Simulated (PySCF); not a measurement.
## Ionisation energy of Bk⁷⁹⁺ by level of theory

Bk⁷⁹⁺ [Ar] → Bk⁸⁰⁺ [Ne] 3s2 3p5 [3p1/2^2 3p3/2^3, M_J = 3/2], as a difference of total energies. Calculation: PySCF 2.14, in an even-tempered Gaussian basis (17 s from 32 bohr⁻², ratio 2.4; 15 p from 42 bohr⁻², ratio 2.4; 4 d from 150 bohr⁻², ratio 2.6; 4 f from 220 bohr⁻², ratio 2.6); the two-component X2C-1e Hamiltonian. Correlated levels: 1s2 frozen; the 50 highest virtual spinors dropped. "Screened" scales the spin-orbit matrix elements by Boettger's factors to mimic the two-electron term; Breit and QED terms are absent.

```csv
method,ionisation energy (eV)
GHF (spin-free),11384.3
GMP2 (spin-free),11385.5
GHF (screened spin-orbit),11032.3
GMP2 (screened spin-orbit),11033.5
```

Breit and QED terms and the two-electron picture change are absent.

The spin-free rows lack the spin-orbit shift.

For comparison: 11020 ± 140 eV (theoretical estimate listed by NIST; NIST Atomic Spectra Database, ionization energies).
